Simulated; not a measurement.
Ideal-gas functions of `[OH][Ge]1([F])[CH2][O]1` at 600 K and 1 bar, from a frequency run at PBE0-D4/def2-TZVP.

Molar mass 138.64 g/mol, point group C1 (symmetry number 1), electronic degeneracy 1, moments of inertia 90.4, 142.146, 195.051 u Å². Harmonic wavenumbers (cm⁻¹, unscaled): 148, 184, 198, 216, 257, 574, 652, 739, 760, 777, 940, 980, 1098, 1144, 1467, 3089, 3173, 3871.

Use S(trans) = R[1.5 ln M + 2.5 ln T − 1.1517]; rotational temperatures θ = 24.2544 K / I; S(rot) = R[ln(√π/σ · √(T³/θAθBθC)) + 1.5]; for each mode x = 1.438777 ν̃/T, S = R[x/(eˣ − 1) − ln(1 − e⁻ˣ)] and H = RT x/(eˣ − 1); 1 cm⁻¹ = 0.0119627 kJ/mol; R = 8.31446 J/(mol·K).

Q: By hand: the entropy, in J/(mol·K).

A: Translation 184.9. Rotation: θ = 0.2683, 0.1706, 0.1243 K, giving 118.5. Vibration, mode by mode: 16.97, 15.18, 14.59, 13.88, 12.47, 6.28, 5.40, 4.57, 4.39, 4.25, 3.12, 2.89, 2.32, 2.12, 1.14, 0.04, 0.04, 0.01, in all 109.7. Electronic 0.0. Sum 413.1 J/(mol·K).

Q: By hand: H − E and G − E in kJ/mol, counted from the electronic energy.

A: Zero-point energy ½ × 20267 × 0.0119627 = 121.2; thermal vibration 34.2; translation, rotation and pV give 4 RT = 20.0. H − E = 175.4 kJ/mol, and G − E = 175.4 − 600 × 413.1/1000 = -72.5 kJ/mol.

Vibration gives 27 % of the entropy, 17.0 J/(mol·K) of it from the mode under 150 cm⁻¹: soft modes count most, and the harmonic formula is weakest for them. The sum counts one conformer and one mirror image; others add a mixing term.

Wall-clock times of runs on this molecule (8 atoms): PBE0-D4/def2-TZVP relaxation, 75 s; PBE0-D4/def2-TZVP vibrational analysis, 3.7 min. They ran on 4 threads (processor not recorded). The program was a development build.
